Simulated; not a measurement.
`C[SiH2]C(F)Br` + `[NH2][AlH2]` → `C[SiH2][NH][AlH2]` + `FCBr`  (ligand exchange at the Si–C bond)

Program: an electronic-structure code. Geometries: PBE0-D4/def2-TZVP. ΔE: electronic, gas phase. CCSD(T)/CBS adds triple-zeta CCSD(T) − MP2 to the extrapolated MP2 energy (def2 sets, frozen cores). This one scheme is used for every species. For Br outer-core shells are correlated without core-valence functions, which leaves a few kJ/mol of doubt a bond. Scalar relativity is left out up to krypton. Each species was taken in one conformer, which may not be the lowest.

`C[SiH2]C(F)Br`:

Cartesian coordinates in Å:
```
C -0.637 -0.005 1.445
Si 0.770 0.125 0.237
C 0.108 0.048 -1.551
F -0.782 1.058 -1.792
Br -0.789 -1.668 -1.828
H -1.145 -0.966 1.346
H -1.364 0.790 1.268
H -0.270 0.089 2.469
H 1.754 -0.980 0.368
H 1.478 1.429 0.363
H 0.876 0.079 -2.325
```

`[NH2][AlH2]`:

```xyz
6

N    -0.395    0.715    0.461
Al    0.349   -0.631   -0.408
H    -1.122    1.306    0.094
H    -0.153    1.001    1.396
H    -0.161   -0.937   -1.875
H     1.482   -1.454    0.332
```

`C[SiH2][NH][AlH2]`:

Cartesian coordinates in Å:
```
C 0.107 -1.990 -0.390
Si -0.697 -0.308 -0.487
N 0.414 0.988 -0.204
Al 0.423 2.205 1.095
H -0.626 -2.779 -0.577
H 0.901 -2.090 -1.136
H 0.547 -2.158 0.597
H -1.335 -0.175 -1.831
H -1.757 -0.184 0.550
H 1.154 1.067 -0.891
H 1.576 3.292 1.073
H -0.706 2.134 2.200
```

`FCBr`:

Cartesian coordinates in Å:
```
F -0.542 -1.259 -0.123
C 0.085 -0.061 -0.136
Br -0.563 1.064 1.298
H 1.151 -0.202 0.029
H -0.132 0.458 -1.068
```

```
            species  CCSD(T)/CBS(def2) energy (Eh)
    `C[SiH2]C(F)Br`                    -3041.90360
      `[NH2][AlH2]`                     -299.14566
`C[SiH2][NH][AlH2]`                     -628.72397
             `FCBr`                    -2712.35054
```

(1) Work out ΔE.

Largest T1 diagnostic among the species: 0.011.

Results:

(1) ΔE = (-628.72397) + (-2712.35054) − (-3041.90360) − (-299.14566) = -0.02525 Eh = -15.8 kcal/mol.

From PBE to PBE0 (25 % exact exchange), in def2-TZVPP and without D4, ΔE moves by −1.5 kcal/mol. In def2-TZVPP, CCSD(T) changes the Hartree–Fock value by +3.5 kcal/mol (the triples alone add +0.5 kcal/mol) and MP2 changes it by +3.2 kcal/mol.

Wall times of runs on species here (5 to 12 atoms): PBE0-D4/def2-TZVPP single point (4 runs), 0.85 to 6.5 s each on 2 to 4 threads; CCSD(T)/def2-TZVPP single point (4 runs), 3.2 s to 1.7 min each on 2 to 4 threads, plus one NVIDIA H100 GPU for one of the runs; PBE0-D4/def2-TZVP relaxation (4 runs), 6.5 to 21 s each on 2 to 4 threads, plus one NVIDIA H100 GPU for one of the runs; PBE0-D4/def2-TZVP vibrational analysis (2 runs), 14 to 46 s each on 2 threads. They ran on AMD EPYC 7R13 or Arm Neoverse V1 (where recorded). Some hosts and some GPUs were shared, so the times are rough. The program was a development build.
